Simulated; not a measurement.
Results of a calculation; reference values are marked as such.
Ru, 44 electrons, occupied as [Kr] 4d7 5s1.

Level of theory: scalar-relativistic Kohn-Sham, exchange-only PBE, spin-polarised, spherical densities, finite nucleus; open shells are filled with parallel spins first (spin-orbit coupling, left out, can overturn this in heavy ions); Fermi nuclear charge, rms radius 4.4809 fm (a radial shooting solver on a logarithmic mesh with Libxc functionals).

Energy parts (hartree):
part                    energy
total              -4528.51695
kinetic             4684.84092
electron-nucleus  -10927.98450
Hartree             1845.79359
exchange            -131.16697

Orbitals (lengths in bohr, moments of r in powers of bohr; r(90%) holds 90 % of the orbital's charge):
\begin{tabular}{lrrrr}
orbital & occ. & eigenvalue (hartree) & r(90%) & <1/r> \\ \hline
1s up & 1 & -806.1675 & 0.0599 & 45.87 \\
1s down & 1 & -806.1672 & 0.0599 & 45.87 \\
2s up & 1 & -115.8826 & 0.225 & 10.37 \\
2s down & 1 & -115.8682 & 0.225 & 10.37 \\
2p up & 3 & -103.7870 & 0.207 & 10.06 \\
2p down & 3 & -103.7762 & 0.207 & 10.06 \\
3s up & 1 & -20.36681 & 0.594 & 3.594 \\
3s down & 1 & -20.35872 & 0.594 & 3.594 \\
3p up & 3 & -16.39354 & 0.608 & 3.422 \\
3p down & 3 & -16.38436 & 0.608 & 3.422 \\
3d up & 5 & -10.00026 & 0.612 & 3.194 \\
3d down & 5 & -9.98636 & 0.611 & 3.194 \\
4s up & 1 & -2.80174 & 1.48 & 1.343 \\
4s down & 1 & -2.72585 & 1.48 & 1.350 \\
4p up & 3 & -1.70330 & 1.68 & 1.195 \\
4p down & 3 & -1.62104 & 1.67 & 1.202 \\
4d up & 5 & -0.19417 & 2.82 & 0.8061 \\
5s up & 1 & -0.16043 & 5.15 & 0.3803 \\
4d down & 2 & -0.10416 & 2.96 & 0.7977 \\
5s down & 0 & -0.09652 & 5.85 & 0.3459 \\
5p up & 0 & -0.03742 & 8.48 & 0.2411 \\
\end{tabular}

The highest occupied level is 4d down at -2.834 eV. For comparison, the ionisation energy in NIST's Atomic Spectra Database is 7.361 eV (measured). In exact Kohn-Sham theory the highest level is minus the ionisation energy, but local and semilocal functionals leave it too shallow, through self-interaction and a potential that decays too fast; potentials with the right tail come closer. The spin density at the nucleus is 10.59 e/bohr^3 (1s 0.04, 2s -0.71, 3s 0.31, 4s -2.16, 5s 13.10). The electron density at the nucleus is 1.125e+05 e/bohr^3 (large components only).

Cost: the run behind this took 0.34 s of wall time on one thread (processor not recorded).
